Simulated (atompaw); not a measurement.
# Logarithmic derivatives: indium, PAW (atompaw)

```
Element                 : In (Z = 49)
Generator               : atompaw 4.2.0.5
Type                    : PAW
Functional              : PBEsol
Relativity              : scalar-relativistic
Frozen core             : [Kr] 4d10
Valence charge          : 3
Reference configuration : 5s1.75 5p1.25
Partial waves           : 5s (bound): rc 2.50 bohr; 5s channel at 0.8 Ry: rc 2.15 bohr; 5p (bound): rc 2.50 bohr; 5p channel at 2.65 Ry: rc 2.50 bohr
Local potential         : bessel scheme, radius 1.80 bohr
Core correction         : smooth core density matched at 1.35 bohr
Augmentation charge     : besselshape compensation charge, radius 2.05 bohr; PAW radius 2.50 bohr; waves and projectors: custom polynom gramschmidtortho
```

The phase is arctan(r·u′/u) with u = r·R(r), unwrapped; energies in Ry, scanned from -3 to 5 Ry. A pole is an energy at which the radial function vanishes at the test radius. The pseudo phase is shifted by a multiple of π to meet the all-electron one at the reference energy, and phase errors are pseudo minus all-electron; the curves can meet again beyond the range given. Levels narrower than the energy grid can be missing from the lists of poles.

```csv
channel,radius (bohr),reference energy (Ry),"poles, all-electron","poles, pseudo",unbroken range about the reference energy with phases within 0.05 rad,phase error 1 Ry above the reference energy (rad)
s,2.50,-0.63,1.29,1.29,the whole range,-0.000
p,2.50,-0.20,2.62,2.62,the whole range,-0.001
```

Phases in the p channel:

| E (Ry) | all-electron | pseudo |
| --- | --- | --- |
| -3.00 | 1.310 | 1.308 |
| -2.76 | 1.296 | 1.294 |
| -2.52 | 1.279 | 1.278 |
| -2.28 | 1.260 | 1.258 |
| -2.04 | 1.236 | 1.235 |
| -1.80 | 1.207 | 1.206 |
| -1.56 | 1.170 | 1.169 |
| -1.32 | 1.122 | 1.121 |
| -1.08 | 1.057 | 1.056 |
| -0.84 | 0.964 | 0.963 |
| -0.60 | 0.822 | 0.822 |
| -0.36 | 0.592 | 0.592 |
| -0.12 | 0.217 | 0.217 |
| 0.12 | -0.286 | -0.286 |
| 0.36 | -0.727 | -0.728 |
| 0.60 | -1.011 | -1.012 |
| 0.84 | -1.184 | -1.185 |
| 1.08 | -1.295 | -1.296 |
| 1.32 | -1.372 | -1.373 |
| 1.56 | -1.428 | -1.429 |
| 1.80 | -1.472 | -1.472 |
| 2.04 | -1.506 | -1.506 |
| 2.28 | -1.536 | -1.536 |
| 2.52 | -1.561 | -1.561 |
| 2.76 | -1.583 | -1.583 |
| 3.00 | -1.604 | -1.604 |
| 3.24 | -1.623 | -1.623 |
| 3.48 | -1.642 | -1.643 |
| 3.72 | -1.661 | -1.662 |
| 3.96 | -1.680 | -1.683 |
| 4.20 | -1.700 | -1.706 |
| 4.44 | -1.722 | -1.732 |
| 4.68 | -1.746 | -1.765 |
| 4.92 | -1.774 | -1.809 |

Cost: the atompaw run behind this took 7.1 s on one thread (processor not recorded).
